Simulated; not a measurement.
C₁₀H₈S₂, SMILES C1=CC(=C2C=CSC=C2)C=CS1. Atoms are numbered in the order given.

```xyz
20

C      2.8217     0.0613    -1.3356
C      1.4745     0.0325    -1.2332
C      0.6986     0.0153     0.0000
C     -0.6986    -0.0153     0.0000
C     -1.4745    -0.0325    -1.2332
C     -2.8217    -0.0613    -1.3356
S     -3.9555    -0.0849     0.0000
C     -2.8217    -0.0612     1.3356
C     -1.4745    -0.0324     1.2332
C      1.4745     0.0324     1.2332
C      2.8217     0.0612     1.3356
S      3.9555     0.0849     0.0000
H      3.3105     0.0722    -2.3123
H      0.9394     0.0217    -2.1828
H     -0.9394    -0.0217    -2.1828
H     -3.3105    -0.0722    -2.3123
H     -3.3105    -0.0721     2.3123
H     -0.9394    -0.0216     2.1828
H      0.9394     0.0216     2.1828
H      3.3105     0.0721     2.3123
```
Charge 0, spin multiplicity 1.

Geometry optimised at B3LYP-D3(BJ)/def2-SVP.

Two levels are set side by side: PBE-D3(BJ)/def2-SVP and B3LYP-D3(BJ)/def2-SVP. Each level has its own optimised geometry; the coordinates shown are those of the second. Differences are taken from unrounded values.

```tsv
quantity	B3LYP-D3(BJ)
mean bond length (Å)	1.351
bond C1–C2 (Å)	1.351
bond C1–S12 (Å)	1.752
bond C2–C3 (Å)	1.457
bond C3–C4 (Å)	1.398
bond C3–C10 (Å)	1.457
bond C4–C5 (Å)	1.457
bond C4–C9 (Å)	1.457
bond C5–C6 (Å)	1.351
bond C6–S7 (Å)	1.752
bond S7–C8 (Å)	1.752
bond C8–C9 (Å)	1.351
bond C10–C11 (Å)	1.351
bond C11–S12 (Å)	1.752
bond C1–H13 (Å)	1.092
bond C2–H14 (Å)	1.090
bond C5–H15 (Å)	1.090
```

Q: What does PBE-D3(BJ) give, and how far is it from B3LYP-D3(BJ)? (Estimate from the structure and the level; the computed values follow.)

A: 
```json
[
 {"quantity": "mean bond length (Å)", "PBE-D3(BJ)": "1.357", "PBE-D3(BJ) minus B3LYP-D3(BJ)": "0.006"},
 {"quantity": "bond C1–C2 (Å)", "PBE-D3(BJ)": "1.362", "PBE-D3(BJ) minus B3LYP-D3(BJ)": "0.011"},
 {"quantity": "bond C1–S12 (Å)", "PBE-D3(BJ)": "1.754", "PBE-D3(BJ) minus B3LYP-D3(BJ)": "0.002"},
 {"quantity": "bond C2–C3 (Å)", "PBE-D3(BJ)": "1.455", "PBE-D3(BJ) minus B3LYP-D3(BJ)": "-0.002"},
 {"quantity": "bond C3–C4 (Å)", "PBE-D3(BJ)": "1.413", "PBE-D3(BJ) minus B3LYP-D3(BJ)": "0.015"},
 {"quantity": "bond C3–C10 (Å)", "PBE-D3(BJ)": "1.455", "PBE-D3(BJ) minus B3LYP-D3(BJ)": "-0.002"},
 {"quantity": "bond C4–C5 (Å)", "PBE-D3(BJ)": "1.455", "PBE-D3(BJ) minus B3LYP-D3(BJ)": "-0.002"},
 {"quantity": "bond C4–C9 (Å)", "PBE-D3(BJ)": "1.455", "PBE-D3(BJ) minus B3LYP-D3(BJ)": "-0.002"},
 {"quantity": "bond C5–C6 (Å)", "PBE-D3(BJ)": "1.362", "PBE-D3(BJ) minus B3LYP-D3(BJ)": "0.011"},
 {"quantity": "bond C6–S7 (Å)", "PBE-D3(BJ)": "1.754", "PBE-D3(BJ) minus B3LYP-D3(BJ)": "0.002"},
 {"quantity": "bond S7–C8 (Å)", "PBE-D3(BJ)": "1.754", "PBE-D3(BJ) minus B3LYP-D3(BJ)": "0.002"},
 {"quantity": "bond C8–C9 (Å)", "PBE-D3(BJ)": "1.362", "PBE-D3(BJ) minus B3LYP-D3(BJ)": "0.011"},
 {"quantity": "bond C10–C11 (Å)", "PBE-D3(BJ)": "1.362", "PBE-D3(BJ) minus B3LYP-D3(BJ)": "0.011"},
 {"quantity": "bond C11–S12 (Å)", "PBE-D3(BJ)": "1.754", "PBE-D3(BJ) minus B3LYP-D3(BJ)": "0.002"},
 {"quantity": "bond C1–H13 (Å)", "PBE-D3(BJ)": "1.100", "PBE-D3(BJ) minus B3LYP-D3(BJ)": "0.008"},
 {"quantity": "bond C2–H14 (Å)", "PBE-D3(BJ)": "1.099", "PBE-D3(BJ) minus B3LYP-D3(BJ)": "0.009"},
 {"quantity": "bond C5–H15 (Å)", "PBE-D3(BJ)": "1.099", "PBE-D3(BJ) minus B3LYP-D3(BJ)": "0.009"}
]
```

GGA bonds tend to be longer and softer than those of functionals with exact exchange. Differences between two approximate levels are no errors against the true value.
